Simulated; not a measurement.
Species: adamantane-like cage (HGe)3(vinylGe)O6 (charge 0, multiplicity 1).

Computed with PBE0-D3(BJ)/def2-SVP. No frequencies were computed at this level.

Input:
```yaml
crystal:
  periodic: [false, false, false]
  atoms:
    - { symbol: Ge, position_ang: [0.541709, 0.565119, 0.285045] }
    - { symbol: Ge, position_ang: [0.586163, -1.708391, -1.677264] }
    - { symbol: Ge, position_ang: [-1.525506, 0.368826, -1.88591] }
    - { symbol: Ge, position_ang: [-1.565531, -1.567792, 0.366122] }
    - { symbol: O, position_ang: [1.493549, -0.581275, -0.696812] }
    - { symbol: O, position_ang: [-0.512291, 1.391061, -0.895291] }
    - { symbol: O, position_ang: [-0.556913, -0.451619, 1.25687] }
    - { symbol: O, position_ang: [-2.484753, -0.606294, -0.781213] }
    - { symbol: O, position_ang: [-0.483672, -2.574492, -0.582768] }
    - { symbol: O, position_ang: [-0.450089, -0.744673, -2.719569] }
    - { symbol: H, position_ang: [1.456695, -2.627331, -2.447797] }
    - { symbol: H, position_ang: [-2.371978, 1.139706, -2.826738] }
    - { symbol: H, position_ang: [-2.4428, -2.370581, 1.25086] }
    - { symbol: C, position_ang: [1.620215, 1.774833, 1.370047] }
    - { symbol: C, position_ang: [1.492058, 1.849891, 2.681569] }
    - { symbol: H, position_ang: [2.327914, 2.38017, 0.824885] }
    - { symbol: H, position_ang: [0.779805, 1.236706, 3.209684] }
    - { symbol: H, position_ang: [2.095325, 2.526135, 3.26828] }
basis:
  gaussian: { orbitals: def2-svp }
hamiltonian:
  xc: pbe0
  dispersion: d3bj
relax:
  max_steps: 150
```

Output:

```
Functional definition: PBE0
2845 factors; integrals over basis functions are off by at most 2.3e-4 eV
mean field evaluation 1: about -240427.9649 eV, gradient 1.2e2 eV
mean field evaluation 2: about -240400.1220 eV, gradient 1.7e2 eV
mean field evaluation 4: about -240450.6796 eV, gradient 5.0e0 eV
mean field evaluation 8: about -240450.7946 eV, gradient 1.1e-1 eV
mean field evaluation 16: about -240450.7946 eV, gradient 2.4e-5 eV
mean field -240450.79464454 eV, -8836.4037197844 hartree, gradient 2.4e-5 eV, S^2 0.000000; 0 other end points of the search recorded, 0 dependent functions left out
reference -240450.79468568 eV, -8836.4037212962 hartree; 97, 97 occupied and 173, 173 virtual orbitals, 2845 factors
relax step   1: F+E_penalty+E_count = -240451.43906228 eV  Δ(F+E_penalty+E_count) = +0.000e0 eV  max|allowed force component| = 1.172e0 eV/Å  Δτ_max = 0.0000 Å  (29 SCF iters, accepted)
these checks for a lower state are left out or cut short: starts, cluster_reference, orbital_swaps, neighbouring_geometries, increment
2845 factors; integrals over basis functions are off by at most 2.4e-4 eV
mean field -240450.97051242 eV, -8836.4101828097 hartree, gradient 2.4e-5 eV, S^2 0.000000; 0 other end points of the search recorded, 0 dependent functions left out
reference -240450.97055371 eV, -8836.4101843273 hartree; 97, 97 occupied and 173, 173 virtual orbitals, 2845 factors
relax step   2: F+E_penalty+E_count = -240451.61196679 eV  Δ(F+E_penalty+E_count) = -1.729e-1 eV  max|allowed force component| = 3.446e-1 eV/Å  Δτ_max = 0.0673 Å  (31 SCF iters, accepted)
these checks for a lower state are left out or cut short: starts, cluster_reference, orbital_swaps, neighbouring_geometries, increment
2845 factors; integrals over basis functions are off by at most 2.4e-4 eV
mean field -240450.98823354 eV, -8836.4108340491 hartree, gradient 1.8e-5 eV, S^2 0.000000; 0 other end points of the search recorded, 0 dependent functions left out
reference -240450.98827487 eV, -8836.4108355677 hartree; 97, 97 occupied and 173, 173 virtual orbitals, 2845 factors
relax step   3: F+E_penalty+E_count = -240451.62959366 eV  Δ(F+E_penalty+E_count) = -1.763e-2 eV  max|allowed force component| = 5.631e-2 eV/Å  Δτ_max = 0.0434 Å  (32 SCF iters, accepted)
these checks for a lower state are left out or cut short: starts, cluster_reference, orbital_swaps, neighbouring_geometries, increment
2845 factors; integrals over basis functions are off by at most 2.4e-4 eV
mean field evaluation 32: about -240450.9247 eV, gradient 1.7e0 eV
mean field -240450.98898628 eV, -8836.4108617115 hartree, gradient 1.8e-5 eV, S^2 0.000000; 0 other end points of the search recorded, 0 dependent functions left out
reference -240450.98902760 eV, -8836.4108632302 hartree; 97, 97 occupied and 173, 173 virtual orbitals, 2845 factors
relax step   4: F+E_penalty+E_count = -240451.63065276 eV  Δ(F+E_penalty+E_count) = -1.059e-3 eV  max|allowed force component| = 6.745e-2 eV/Å  Δτ_max = 0.0372 Å  (32 SCF iters, accepted)
these checks for a lower state are left out or cut short: starts, cluster_reference, orbital_swaps, neighbouring_geometries, increment
2845 factors; integrals over basis functions are off by at most 2.4e-4 eV
mean field -240450.98913432 eV, -8836.4108671519 hartree, gradient 1.7e-5 eV, S^2 0.000000; 0 other end points of the search recorded, 0 dependent functions left out
reference -240450.98917565 eV, -8836.4108686708 hartree; 97, 97 occupied and 173, 173 virtual orbitals, 2845 factors
relax step   5: F+E_penalty+E_count = -240451.63086427 eV  Δ(F+E_penalty+E_count) = -2.115e-4 eV  max|allowed force component| = 2.946e-2 eV/Å  Δτ_max = 0.0159 Å  (33 SCF iters, accepted)
these checks for a lower state are left out or cut short: starts, cluster_reference, orbital_swaps, neighbouring_geometries, increment
2845 factors; integrals over basis functions are off by at most 2.4e-4 eV
mean field -240450.98924388 eV, -8836.4108711782 hartree, gradient 1.4e-5 eV, S^2 0.000000; 0 other end points of the search recorded, 0 dependent functions left out
reference -240450.98928521 eV, -8836.4108726971 hartree; 97, 97 occupied and 173, 173 virtual orbitals, 2845 factors
relax step   6: F+E_penalty+E_count = -240451.63100505 eV  Δ(F+E_penalty+E_count) = -1.408e-4 eV  max|allowed force component| = 3.011e-3 eV/Å  Δτ_max = 0.0070 Å  (26 SCF iters, accepted)
2845 factors; integrals over basis functions are off by at most 2.4e-4 eV
mean field evaluation 64: about -240450.9892 eV, gradient 3.0e-3 eV
mean field -240450.98924388 eV, -8836.4108711782 hartree, gradient 1.4e-5 eV, S^2 0.000000; 1 other end points of the search recorded, 0 dependent functions left out
reference -240450.98928521 eV, -8836.4108726971 hartree; 97, 97 occupied and 173, 173 virtual orbitals, 2845 factors
Total energy: -240451.63104638 eV, -8836.4344569853 hartree
Atom 0 at     0.573920     0.608179     0.255652 Å, force    -0.002446    -0.002656    -0.002890 eV/Å
Atom 1 at     0.608130    -1.728295    -1.684756 Å, force     0.000600    -0.000414    -0.000203 eV/Å
Atom 2 at    -1.542708     0.384663    -1.911559 Å, force    -0.000433     0.000498    -0.000439 eV/Å
Atom 3 at    -1.557956    -1.543270     0.423792 Å, force    -0.001400    -0.001391    -0.001077 eV/Å
Atom 4 at     1.520183    -0.552507    -0.713901 Å, force    -0.000913     0.002532    -0.000298 eV/Å
Atom 5 at    -0.488057     1.420249    -0.925726 Å, force     0.002514    -0.000707    -0.000217 eV/Å
Atom 6 at    -0.509271    -0.384585     1.269965 Å, force     0.001293     0.001576     0.001639 eV/Å
Atom 7 at    -2.486084    -0.585370    -0.754247 Å, force    -0.000275    -0.001054     0.000097 eV/Å
Atom 8 at    -0.468429    -2.567175    -0.541291 Å, force    -0.001138    -0.000319     0.000278 eV/Å
Atom 9 at    -0.462263    -0.767065    -2.732953 Å, force    -0.000189    -0.000271     0.000150 eV/Å
Atom 10 at     1.498156    -2.679728    -2.463043 Å, force     0.000051     0.000152     0.000297 eV/Å
Atom 11 at    -2.416270     1.165988    -2.875673 Å, force     0.000246    -0.000063    -0.000055 eV/Å
Atom 12 at    -2.442068    -2.342573     1.363491 Å, force     0.000106     0.000263    -0.000341 eV/Å
Atom 13 at     1.613716     1.782764     1.332553 Å, force     0.002006     0.002445     0.003011 eV/Å
Atom 14 at     1.454194     1.780732     2.658264 Å, force     0.000040    -0.000519    -0.001092 eV/Å
Atom 15 at     2.333641     2.449033     0.847079 Å, force    -0.000657     0.000386    -0.000066 eV/Å
Atom 16 at     0.734719     1.114681     3.145753 Å, force     0.000015    -0.000644     0.001948 eV/Å
Atom 17 at     2.036347     2.444278     3.306599 Å, force     0.000578     0.000185    -0.000741 eV/Å
Dipole moment:     0.117227     0.143294     0.214197 e Å
```

Cost: roughly 7 core-minutes.
